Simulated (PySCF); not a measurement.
Two species compared at the same levels of theory.

First species: C7H9N.
InChI=1S/C7H9N/c8-6-7-4-2-1-3-5-7/h1-5H,6,8H2

Second species: 2,6-lutidine, C7H9N.
Numbering: `[CH3:1][c:2]1[cH:3][cH:4][cH:5][c:6]([CH3:7])[n:8]1` (hydrogens: H9, H10, H11 on C1; H12 on C3; H13 on C4; H14 on C5; H15, H16, H17 on C7)

Levels: wB97X-D/def2-SVPD for dipole moment, HOMO energy, LUMO energy, HOMO–LUMO gap, static isotropic polarisability and electronic spatial extent ⟨r²⟩ about the centre of nuclear charge; TDDFT wB97X-D/def2-SVPD for lowest singlet excitation; TDA wB97X-D/def2-SVPD for lowest triplet excitation (Tamm–Dancoff); GFN2-xTB for rotational constant A and rotational constant C. Geometries: GFN2-xTB. All species are isolated and taken at one optimised geometry, non-relativistic unless stated; the electronic structure was computed with PySCF and density fitting.

The conformers computed, where there is a choice (atom-mapped SMILES and torsion angles):
- `[NH2:1][CH2:2][c:3]1[cH:4][cH:5][cH:6][cH:7][cH:8]1`: N1–C2–C3–C4 -88°, H–N1–C2–C3 59°, H–N1–C2–C3 -59°

```json
{"property": "dipole moment", "column X": "1.60 D", "column Y": "1.24 D"}
{"property": "HOMO energy", "column X": "-8.80 eV", "column Y": "-8.57 eV"}
{"property": "LUMO energy", "column X": "1.25 eV", "column Y": "1.43 eV"}
{"property": "HOMO–LUMO gap", "column X": "10.05 eV", "column Y": "10.00 eV"}
{"property": "lowest singlet excitation", "column X": "5.22 eV", "column Y": "5.46 eV"}
{"property": "lowest triplet excitation (Tamm–Dancoff)", "column X": "4.25 eV", "column Y": "4.24 eV"}
{"property": "static isotropic polarisability", "column X": "87.3 au", "column Y": "88.0 au"}
{"property": "electronic spatial extent ⟨r²⟩ about the centre of nuclear charge", "column X": "966 bohr²", "column Y": "995 bohr²"}
{"property": "rotational constant A", "column X": "3.562 GHz", "column Y": "4.618 GHz"}
{"property": "rotational constant C", "column X": "1.272 GHz", "column Y": "1.238 GHz"}
```

Question: Which column belongs to which species?

Answer: Column X is the second species and column Y the first. The first has 17 atoms and 58 electrons, the second 17 and 58.

Question: How does each property change from the first species to the second?

Answer: dipole moment +0.36 D; HOMO energy -0.23 eV; LUMO energy -0.18 eV; HOMO–LUMO gap +0.05 eV; lowest singlet excitation -0.24 eV; lowest triplet excitation (Tamm–Dancoff) +0.01 eV; static isotropic polarisability -0.7 au; electronic spatial extent ⟨r²⟩ about the centre of nuclear charge -29 bohr²; rotational constant A -1.056 GHz; rotational constant C +0.034 GHz.

On the first: The polarisability is 13.04 Å³ as a volume (1 au = 0.148185 Å³), or 1.52 au for each of the 58 electrons. In atomic units the dipole is 0.49 e·bohr (1 au = 2.5417 D).

On the second: The polarisability is 12.93 Å³ as a volume (1 au = 0.148185 Å³), or 1.50 au for each of the 58 electrons. No computed singlet falls in the visible range (750 to 380 nm, 1.65 to 3.26 eV); S1 lies 1.96 eV above its blue end.

Cost: of two timed runs behind this (TDDFT wB97X-D/def2-SVPD; inputs of 17 atoms), the shorter needed 46 s of wall time and the longer 82 s, on one thread (processor not recorded).
